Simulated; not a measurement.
Species: Pr IV. Configuration: [Xe] 4f1 5d1 (not the ground configuration).

All-electron calculation, Dirac Kohn-Sham, PBE, spin-unpolarised, spherical densities, point nucleus; open shells fill j = l - 1/2 first. Program: a radial shooting solver on a logarithmic mesh with Libxc functionals.

Energy parts (hartree):
total: -9240.9345
kinetic: 9941.1009
electron-nucleus: -22473.5315
Hartree: 3506.8117
exchange-correlation: -215.3156

Orbitals (lengths in bohr, moments of r in powers of bohr; r(max) is where P^2 peaks):
orbital	occ.	eigenvalue (hartree)	<1/r>	<r^4>	r(max)
1s1/2	2	-1536.753	64.70	1.645e-06	0.01541
2s1/2	2	-248.3172	15.28	0.0002691	0.08740
2p1/2	2	-234.7387	15.26	0.0001689	0.06651
2p3/2	4	-217.0204	13.77	0.0002123	0.07186
3s1/2	2	-54.76526	5.525	0.01087	0.2493
3p1/2	2	-48.99492	5.438	0.01008	0.2361
3p3/2	4	-45.48602	5.066	0.01197	0.2477
3d3/2	4	-35.42198	4.932	0.009078	0.1987
3d5/2	6	-34.66639	4.838	0.009578	0.2020
4s1/2	2	-12.03384	2.302	0.2724	0.5783
4p1/2	2	-9.86789	2.199	0.3163	0.5865
4p3/2	4	-9.10133	2.077	0.3731	0.6108
4d3/2	4	-5.53779	1.865	0.5549	0.6277
4d5/2	6	-5.40127	1.835	0.5847	0.6356
4f5/2	1	-1.34591	1.356	2.855	0.6591
4f7/2	0	-1.32956	1.346	2.951	0.6632
5s1/2	2	-2.54357	0.9255	7.825	1.318
5p1/2	2	-1.92347	0.8305	11.99	1.428
5p3/2	4	-1.80023	0.7889	14.23	1.490
5d3/2	1	-0.95166	0.5872	47.67	1.871
5d5/2	0	-0.93766	0.5789	50.10	1.896

The highest occupied level is 5d3/2 at -25.896 eV. The configuration is held as typed, so some empty levels lie below it. The density falls to 0.001 e/bohr^3 at r = 3.60 bohr. Summed over all electrons, <r^2> = 40.58 bohr^2, which gives a Langevin (diamagnetic) susceptibility term of -32.1 x 10^-6 cm^3/mol.

The calculation behind this took 0.12 s (wall time) on one thread (processor not recorded).
